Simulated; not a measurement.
**Match the barriers**

Saddle point of CH₈AlNS, closed shell (AlH₃S ([AlH2][SH]) + CH₅N ([CH3][NH2]) → CH₆AlN ([CH3][NH][AlH2]) + H₂S (still joined by a long Al–S bond); bonds formed: S2–H5; dative contacts that become bonds: Al1–N6; bonds broken: H5–N6; bonds weakened to dative contacts: Al1–S2), PBE0-D4/def2-TZVP structure:

```
12
angstrom
Al -0.9306 -1.1518 0.0231
S 0.7168 -1.3292 1.9741
H -0.2329 -2.0153 -1.1141
H -2.3082 -1.5055 0.7266
H 0.4128 -0.0627 1.3902
N -0.5114 0.6446 0.0170
C 0.3780 1.2824 -0.9370
H 1.7769 -1.4959 1.1656
H -1.2048 1.2935 0.3641
H 0.9389 2.1105 -0.4890
H -0.1443 1.6742 -1.8183
H 1.1086 0.5551 -1.3021
```

Program: an electronic-structure code. Basis: def2-TZVPP, with def2-QZVPP for the basis limit. Cores are frozen in the correlated methods. Extrapolation: Hartree–Fock as exp(−7.88 √X), correlation as X^−2.97. Four methods, as single points on the PBE0-D4 structures, gave these electronic barriers from the start structure: 28.97, 31.75, 36.21, 42.53 kcal/mol.

**Question.** The methods were, in alphabetical order, BHLYP-D4, BLYP-D4, HF, r2SCAN-D4. Which gave which? (A judgement: the text doesn't fix the answer.)

**Answer.** The calculation gives: BLYP-D4 28.97; r2SCAN-D4 31.75; BHLYP-D4 36.21; HF 42.53 kcal/mol. For comparison, CCSD(T) at an estimated basis limit (MP2 extrapolated from triple and quadruple zeta, plus CCSD(T) − MP2 in triple zeta) gives 34.88 kcal/mol.

The T1 diagnostic stays at or below 0.012.

Labels in which every atom is bracketed show which atoms are joined, not bond orders.

For scale, one of the runs: CCSD(T)/def2-TZVPP, 258 basis functions, launched by `dft run in.yaml --threads 4 --pin off --events-out ev --progress --plain --max-ram 9574MiB`. Hardware: 4 CPU threads of an Arm Neoverse V1, shared host. Wall time 120 s; peak host memory 5.6 GiB.
